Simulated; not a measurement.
Reactions of CH4BClS (`CSBCl`).

Computed with an electronic-structure code on PBE0-D4/def2-TZVP structures; ΔE is electronic, products minus reactants. CCSD(T)/CBS is the MP2 limit (def2-TZVPP, def2-QZVPP) plus CCSD(T) − MP2 in def2-TZVPP, frozen cores. This one scheme is used for every species. DFT in def2-TZVPP. B3LYP here is the variant with VWN-RPA as its local correlation; programs differ in this. def2 core potentials past Kr. For Br, Ge, Se, Sn outer-core shells are correlated without core-valence functions, which leaves a few kJ/mol of doubt a bond. Scalar relativity is left out up to krypton. Each species was taken in one conformer, which may not be the lowest.

| reaction | CCSD(T)/CBS(def2) (kJ/mol) |
| --- | --- |
| `CSBCl` + `[NH2][GeH2][OH]` → `C[NH][GeH2][OH]` + `SBCl` | 27 |
| `CSBCl` + `O[Si]S` → `CS[Si]O` + `SBCl` | ? |
| `CSBCl` + GeH₄ → `CS[BH][GeH3]` + HCl | 76 |
| `CSBCl` + `CCO` → `CCOBCl` + CH₃SH | -58 |
| `CSBCl` + `N=C=O` → `O=C=NBCl` + CH₃SH | -16 |
| `CSBCl` + `C[SeH]` → `C[Se]BCl` + CH₃SH | 5 |
| `CSBCl` + `OC(F)(F)F` → `FC(F)(F)OBCl` + CH₃SH | ? |
| `CSBCl` + `CC(F)[SiH2][SiH3]` → `[SiH3][SiH2]BCl` + `CSC(C)F` | 109 |
| `CSBCl` + `[NH2][Sn][Br]` → `ClBBr` + `C[S][Sn][NH2]` | 70 |
| `CSBCl` + H₂ → `BCl` + CH₃SH | ? |

**Question.** Fill in the missing values. (An estimate is asked.)

**Answer.** The calculation gave: `CSBCl` + `O[Si]S` → `CS[Si]O` + `SBCl`: -5.9 kJ/mol; `CSBCl` + `OC(F)(F)F` → `FC(F)(F)OBCl` + CH₃SH: -26.9 kJ/mol; `CSBCl` + H₂ → `BCl` + CH₃SH: +72.5 kJ/mol.

Largest T1 diagnostic: 0.018, for `N=C=O`.

Wall times of runs on species here (2 to 14 atoms): PBE0-D4/def2-TZVPP single point (26 runs), 0.05 to 6.5 s each; PBE0-D4/def2-TZVP vibrational analysis (20 runs), 0.15 s to 3.2 min each. They ran on 2 to 4 threads of various AMD EPYC, Arm Neoverse and Intel Xeon processors (where recorded). Some hosts were shared with other jobs. The program was a development build.
